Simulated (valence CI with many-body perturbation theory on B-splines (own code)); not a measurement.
**Forbidden lines of Mc³³⁺**

Method: configuration interaction combined with many-body perturbation theory (CI+MBPT): four valence electrons over a frozen Dirac-Fock core [Xe] 4f14 5d10, radial functions for each j: 7 s, 7 p, 7 d, 7 f, 4 g, 2 h, with the one-electron correlation potential Σ1, the two-electron term Σ2, the three-electron term Σ3, Breit, model QED; selected CI, second order for the rest, scaled by the run's own slope (own B-spline code, finite nucleus).

The last digits are not significant, and no measured levels were compared; by estimate large intervals hold to a few tenths of a per cent, small ones and those within an open d or f shell to about a per cent. The start configuration was taken from a lighter ion of the sequence.

Lines 1 to 50 of 120 in falling wavelength, among levels below 446670 cm⁻¹, chosen from the decays that carry over 1 % of a level's rate. Wavelengths and rates use the calculated energies. Electric multipoles are in the length gauge, E1 and E2 with the static RPA response of the core. Weak lines are less certain than strong ones. Lines between different terms over intervals too small for the method are left out, as are lines whose strength nearly cancels.

Levels are named by their leading jj configuration (3d3/2^4 stands for four electrons in 3d with j = 3/2), which in mixed levels can hold well under half, so a name can repeat and another be missing. Letters in brackets count levels of one name in rising energy.

| λ vac (Å) | Upper | Lower | Type | A (s⁻¹) | Branch % |
| --- | --- | --- | --- | --- | --- |
| 33420 | (5f5/2^3 5f7/2) J=8 | (5f5/2^3 5f7/2) J=7 | M1 | 2.16e-01 | 100.0 |
| 22890 | (5f5/2^3 5f7/2) J=7 | (5f5/2^3 5f7/2) J=6 [a] | M1 | 1.24e+00 | 100.0 |
| 8664 | (5f5/2^3 5f7/2) J=5 [c] | (5f5/2^3 5f7/2) J=4 [c] | M1 | 1.49e+01 | 1.1 |
| 8178 | (5f5/2^3 5f7/2) J=3 [c] | (5f5/2^3 5f7/2) J=4 [c] | M1 | 2.44e+01 | 2.4 |
| 7441 | (5f5/2^3 6s) J=5 | (5f5/2^3 6s) J=4 | M1 | 6.28e+01 | 1.0 |
| 5147 | (5f5/2^2 5f7/2^2) J=5 [b] | (5f5/2^2 5f7/2^2) J=4 [a] | M1 | 1.14e+02 | 1.1 |
| 4779 | (5f5/2^3 5f7/2) J=6 [a] | (5f5/2^3 5f7/2) J=5 [a] | M1 | 2.02e+02 | 99.4 |
| 4655 | (5f5/2^4) J=2 | (5f5/2^4) J=4 | E2 | 9.13e-03 | 100.0 |
| 4580 | (5f5/2^3 5f7/2) J=2 [c] | (5f5/2^3 5f7/2) J=1 [b] | M1 | 1.82e+02 | 9.6 |
| 4482 | (5f5/2^3 5f7/2) J=5 [b] | (5f5/2^3 5f7/2) J=6 [a] | M1 | 2.77e+01 | 2.2 |
| 4365 | (5f5/2^2 5f7/2^2) J=8 [b] | (5f5/2^2 5f7/2^2) J=7 [a] | M1 | 9.99e+01 | 2.4 |
| 3662 | (5f5/2^3 5f7/2) J=4 [b] | (5f5/2^3 5f7/2) J=3 [b] | M1 | 1.94e+02 | 23.7 |
| 3324 | (5f5/2^3 5f7/2) J=5 [c] | (5f5/2^3 5f7/2) J=4 [b] | M1 | 2.01e+02 | 14.8 |
| 3315 | (5f5/2^3 5f7/2) J=5 [b] | (5f5/2^3 5f7/2) J=4 [a] | M1 | 1.78e+02 | 14.0 |
| 3306 | (5f5/2^3 5f7/2) J=4 [c] | (5f5/2^3 5f7/2) J=5 [b] | M1 | 9.24e+01 | 4.6 |
| 3266 | (5f5/2^3 5f7/2) J=4 [b] | (5f5/2^3 5f7/2) J=3 [a] | M1 | 2.81e+01 | 3.4 |
| 3250 | (5f5/2^3 5f7/2) J=3 [c] | (5f5/2^3 5f7/2) J=4 [b] | M1 | 2.03e+01 | 2.0 |
| 2927 | (5f5/2^3 5f7/2) J=6 [b] | (5f5/2^3 5f7/2) J=5 [b] | M1 | 6.01e+01 | 4.3 |
| 2588 | (5f5/2^2 5f7/2^2) J=6 [b] | (5f5/2^2 5f7/2^2) J=6 [a] | M1 | 1.54e+02 | 2.1 |
| 2393 | (5f5/2^3 5f7/2) J=5 [c] | (5f5/2^3 5f7/2) J=5 [b] | M1 | 6.45e+01 | 4.7 |
| 2388 | (5f5/2^3 5f7/2) J=4 [b] | (5f5/2^3 5f7/2) J=4 [a] | M1 | 3.08e+01 | 3.8 |
| 2313 | (5f5/2^3 5f7/2) J=5 [b] | (5f5/2^3 5f7/2) J=5 [a] | M1 | 1.32e+02 | 10.4 |
| 2181 | (5f5/2^3 5f7/2) J=4 [c] | (5f5/2^3 5f7/2) J=3 [b] | M1 | 1.18e+03 | 58.1 |
| 2123 | (5f5/2^4) J=0 | (5f5/2^4) J=2 | E2 | 2.05e+00 | 100.0 |
| 1978 | (5f5/2^2 5f7/2^2) J=4 [c] | (5f5/2^3 5f7/2) J=4 [c] | M1 | 6.79e+02 | 4.0 |
| 1953 | (5f5/2^3 5f7/2) J=2 [c] | (5f5/2^3 5f7/2) J=2 [b] | M1 | 3.63e+02 | 19.1 |
| 1948 | (5f5/2^3 5f7/2) J=3 [c] | (5f5/2^3 5f7/2) J=2 [b] | M1 | 1.03e+02 | 10.0 |
| 1919 | (5f5/2^3 5f7/2) J=6 [b] | (5f5/2^3 5f7/2) J=7 | M1 | 1.09e+02 | 7.9 |
| 1820 | (5f5/2^3 5f7/2) J=4 [b] | (5f5/2^3 5f7/2) J=5 [a] | M1 | 4.31e+01 | 5.3 |
| 1818 | (5f5/2^2 5f7/2^2) J=0 [a] | (5f5/2^3 5f7/2) J=1 [b] | M1 | 7.45e+02 | 14.8 |
| 1726 | (5f5/2^3 5f7/2) J=2 [c] | (5f5/2^3 5f7/2) J=3 [b] | M1 | 3.78e+01 | 2.0 |
| 1722 | (5f5/2^3 5f7/2) J=3 [c] | (5f5/2^3 5f7/2) J=3 [b] | M1 | 3.11e+02 | 30.2 |
| 1688 | (5f5/2^2 5f7/2^2) J=5 [a] | (5f5/2^3 5f7/2) J=5 [b] | M1 | 2.15e+03 | 12.3 |
| 1655 | (5f5/2^3 5f7/2) J=4 [c] | (5f5/2^3 5f7/2) J=4 [a] | M1 | 3.34e+02 | 16.4 |
| 1655 | (5f5/2^3 5f7/2) J=2 [c] | (5f5/2^3 5f7/2) J=2 [a] | M1 | 2.14e+02 | 11.2 |
| 1651 | (5f5/2^3 5f7/2) J=3 [c] | (5f5/2^3 5f7/2) J=2 [a] | M1 | 4.23e+02 | 41.1 |
| 1647 | (5f5/2^2 5f7/2^2) J=4 [b] | (5f5/2^3 5f7/2) J=4 [b] | M1 | 8.72e+02 | 7.0 |
| 1633 | (5f5/2^3 5f7/2) J=2 [c] | (5f5/2^3 5f7/2) J=3 [a] | M1 | 1.40e+02 | 7.3 |
| 1629 | (5f5/2^3 5f7/2) J=3 [c] | (5f5/2^3 5f7/2) J=3 [a] | M1 | 2.35e+01 | 2.3 |
| 1621 | (5f5/2^2 5f7/2^2) J=6 [a] | (5f5/2^3 5f7/2) J=6 [a] | M1 | 1.93e+03 | 8.8 |
| 1567 | (5f5/2^3 5f7/2) J=1 [b] | (5f5/2^4) J=0 | M1 | 6.87e+03 | 90.9 |
| 1560 | (5f5/2^3 5f7/2) J=5 [c] | (5f5/2^3 5f7/2) J=6 [a] | M1 | 6.67e+01 | 4.9 |
| 1559 | (5f5/2^3 5f7/2) J=1 [a] | (5f5/2^4) J=2 | M1 | 5.33e+03 | 100.0 |
| 1461 | (5f5/2^2 5f7/2^2) J=7 [a] | (5f5/2^3 5f7/2) J=7 | M1 | 4.41e+03 | 36.8 |
| 1456 | (5f5/2^3 5f7/2) J=5 [a] | (5f5/2^4) J=4 | M1 | 1.20e+04 | 100.0 |
| 1447 | (5f5/2^2 5f7/2^2) J=4 [c] | (5f5/2^3 5f7/2) J=4 [b] | M1 | 4.13e+02 | 2.4 |
| 1431 | (5f5/2^2 5f7/2^2) J=3 [b] | (5f5/2^3 5f7/2) J=4 [b] | M1 | 2.13e+03 | 27.1 |
| 1409 | (5f5/2^2 5f7/2^2) J=3 [a] | (5f5/2^3 5f7/2) J=2 [b] | M1 | 9.70e+02 | 5.5 |
| 1402 | (5f5/2^2 5f7/2^2) J=8 [a] | (5f5/2^3 5f7/2) J=8 | M1 | 7.05e+03 | 67.3 |
| 1398 | (5f5/2^3 5f7/2) J=3 [a] | (5f5/2^4) J=2 | M1 | 4.95e+02 | 12.6 |

Time and hardware: the calculation behind this took 3 min of wall time on one thread of Intel Xeon at 2.3 GHz. The host was shared with other jobs.
